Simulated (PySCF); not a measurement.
BH₃N, SMILES B=[NH2+], charge +1. Heavy atoms are numbered as in [BH:1]=[NH2+:2]. Hydrogens are named by the atom that carries them.

Geometry: PBE0-D3(BJ)/def2-TZVP. The isomer is the one that the SMILES or the coordinates give; other isomers of the formula were not compared.

Computed with PBE/def2-TZVPD (PySCF).

Atomic charges (e), one atom of each kind:

```json
[
 {"atom": "B1 (BH)", "IAO": "(withheld)", "meta-Löwdin": "0.50"},
 {"atom": "N2 (NH2)", "IAO": "(withheld)", "meta-Löwdin": "-0.34"},
 {"atom": "H on B1", "IAO": "(withheld)", "meta-Löwdin": "0.15"},
 {"atom": "H on N2", "IAO": "(withheld)", "meta-Löwdin": "0.35"}
]
```

Question: What belongs in the gaps? (The exact figures need the calculation; the answer reports its results.)

Answer: 
- B1 (BH), IAO: 0.57
- N2 (NH2), IAO: -0.48
- H on B1, IAO: 0.15
- H on N2, IAO: 0.38
